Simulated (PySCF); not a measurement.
A mixed set of molecules.

All values: PBE0/def2-SVPD (PySCF) at GFN2-xTB geometries, gas phase, one conformer each. Core orbitals are frozen in the response; Δα² is half the sum of the squared differences of the principal polarisabilities.

Question: Rank by dipole moment, highest first.
A. `Fc1csc(Cl)p1`
B. `[H]/[N:9]=[CH:8]/[c:7]1[c:2]([CH3:1])[cH:3][cH:4][cH:5][cH:6]1` with C6–C7–C8–N9 0°
C. `[CH3:1][NH:2][c:3]1[cH:4][cH:5][cH:6][c:7]2[c:8]1[CH2:9]2` with C1–N2–C3–C4 163°
D. `[H]/[N:3]=[C:2](/[CH3:1])[c:4]1[cH:5][cH:6][cH:7][cH:8][cH:9]1` with C1–C2–C4–C5 36°
E. `[NH2:1][C:2](=[O:3])[C:4](=[O:5])[C:6]([F:7])([F:8])[F:9]` with H–N1–C2–O3 0° and 180°, N1–C2–C4–O5 0°
F. `[SiH3:1][O:2][SiH:3]1[CH2:4][CH2:5]1` with Si1–O2–Si3–C4 23°

Answer: E (3.89 D), D (2.55 D), B (2.01 D), C (1.82 D), A (1.64 D), F (0.33 D).

Question: Rank by polarisability anisotropy Δα, lowest first.
A. `[SiH3:1][O:2][SiH:3]1[CH2:4][CH2:5]1` with Si1–O2–Si3–C4 23°
B. `[CH2:1]=[C:2]1[CH2:3][C@H:4]([CH2:5][C:6]#[N:7])[C:8]1=[CH2:9]` with C3–C4–C5–C6 -175°
C. `[CH3:1][NH:2][c:3]1[cH:4][cH:5][cH:6][c:7]2[c:8]1[CH2:9]2` with C1–N2–C3–C4 163°
D. `[NH2:1][C:2](=[O:3])[C:4](=[O:5])[C:6]([F:7])([F:8])[F:9]` with H–N1–C2–O3 0° and 180°, N1–C2–C4–O5 0°
E. `[CH3:1][C:2](=[O:3])[SiH2:4][SiH3:5]` with C1–C2–Si4–Si5 -105°
F. `[H]/[N:9]=[CH:8]/[c:7]1[c:2]([CH3:1])[cH:3][cH:4][cH:5][cH:6]1` with C6–C7–C8–N9 0°

Answer: A (2.59 Å³), D (3.15 Å³), E (3.42 Å³), B (7.80 Å³), C (8.68 Å³), F (9.85 Å³).

All values together:

| SMILES | formula | μ (D) | HOMO (eV) | LUMO (eV) | α (Å³) | Δα (Å³) | electrons | α per electron (Å³) |
| --- | --- | --- | --- | --- | --- | --- | --- | --- |
| [H]/N=C(/C)c1ccccc1 | C8H9N | 2.55 | -7.22 | -1.17 | 14.63 | 8.50 | 64 | 0.229 |
| Fc1csc(Cl)p1 | C3HClFPS | 1.64 | -7.24 | -2.04 | 13.35 | 7.54 | 76 | 0.176 |
| NC(=O)C(=O)C(F)(F)F | C3H2F3NO2 | 3.89 | -8.23 | -3.19 | 7.77 | 3.15 | 70 | 0.111 |
| [H]/N=C/c1ccccc1C | C8H9N | 2.01 | -7.04 | -1.45 | 15.04 | 9.85 | 64 | 0.235 |
| CC(=O)[SiH2][SiH3] | C2H8OSi2 | 2.53 | -6.91 | -1.34 | 12.85 | 3.42 | 56 | 0.230 |
| [SiH3]O[SiH]1CC1 | C2H8OSi2 | 0.33 | -6.61 | -0.01 | 11.40 | 2.59 | 56 | 0.204 |
| CNc1cccc2c1C2 | C8H9N | 1.82 | -5.88 | 0.05 | 14.89 | 8.68 | 64 | 0.233 |
| C=C1C[C@H](CC#N)C1=C | C8H9N | 4.00 | -6.95 | -1.44 | 14.32 | 7.80 | 64 | 0.224 |

Conformers: `[H]/[N:3]=[C:2](/[CH3:1])[c:4]1[cH:5][cH:6][cH:7][cH:8][cH:9]1` with C1–C2–C4–C5 36°; `[NH2:1][C:2](=[O:3])[C:4](=[O:5])[C:6]([F:7])([F:8])[F:9]` with H–N1–C2–O3 0° and 180°, N1–C2–C4–O5 0°; `[H]/[N:9]=[CH:8]/[c:7]1[c:2]([CH3:1])[cH:3][cH:4][cH:5][cH:6]1` with C6–C7–C8–N9 0°; `[CH3:1][C:2](=[O:3])[SiH2:4][SiH3:5]` with C1–C2–Si4–Si5 -105°; `[SiH3:1][O:2][SiH:3]1[CH2:4][CH2:5]1` with Si1–O2–Si3–C4 23°; `[CH3:1][NH:2][c:3]1[cH:4][cH:5][cH:6][c:7]2[c:8]1[CH2:9]2` with C1–N2–C3–C4 163°; `[CH2:1]=[C:2]1[CH2:3][C@H:4]([CH2:5][C:6]#[N:7])[C:8]1=[CH2:9]` with C3–C4–C5–C6 -175°.

How closely does the mean polarisability follow the number of electrons in this set?

The correlation coefficient is -0.12; α per electron runs from 0.111 to 0.235 Å³.

Time and hardware: 8 timed runs behind this (TDDFT PBE0/def2-SVPD; inputs of 8 to 18 atoms) took 25 s to 1.7 min of wall time each (median 51 s), on one thread of Arm Neoverse V1 or Arm Neoverse V2 (where recorded). Some hosts were shared, so the times are rough.
